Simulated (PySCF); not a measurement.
## [Ra(SH)3]− at several levels of theory

Computed with PySCF 2.14.0 (density fitting, no spin-orbit coupling) at the geometry relaxed with PBE0:

```xyz
7
[Ra(SH)3]− (singlet)
Ra    0.0000    0.0000    0.8429
S     3.0246    0.5047    0.8317
H     3.3394   -0.8123    0.8513
S    -1.9494    2.3670    0.8317
H    -0.9663    3.2981    0.8513
S    -1.0752   -2.8717    0.8317
H    -2.3731   -2.4859    0.8513
```

| level | basis | state | HOMO (eV) | gap (eV) | charge on Ra1 (e) | dipole about the centre of mass (D) | largest force component (eV/Å) |
| --- | --- | --- | --- | --- | --- | --- | --- |
| PBE0 | Ra CRENBL with ECP78, S def2-SVP, H def2-SVP | singlet | -2.43 | 4.40 | 0.70 | 0.12 | 0.01 |
| HF | the same | singlet | -5.05 | 8.68 | 0.95 | 0.12 | 0.52 |
| PBE0 | Ra CRENBL with ECP78, S def2-TZVP, H def2-TZVP | singlet | -2.68 | 4.61 | 1.14 | 0.11 | 0.27 |

Charges are Mulliken's, which hang on the basis. The relaxation used the grid (50, 194), these runs (75, 302) or, all-electron (x2c bases, spin-free X2C Hamiltonian), (99, 590).

Q: What does M06-L with Ra CRENBL with ECP78, S def2-SVP, H def2-SVP give here?

A: state singlet, HOMO (eV) -1.27, gap (eV) 3.92, charge on Ra1 (e) 0.91, dipole about the centre of mass (D) 0.12, largest force component (eV/Å) 0.22. Time: 6.7 s on 2 threads of AMD EPYC 7R43 64-Core Processor (Zen 3), with other jobs on the host, from an already converged density.

In the first row's basis the gap widens with exact exchange: 3.9 eV for M06-L (none); 4.4 eV for PBE0 (a fixed share); 8.7 eV for Hartree–Fock (rising or full at long range).
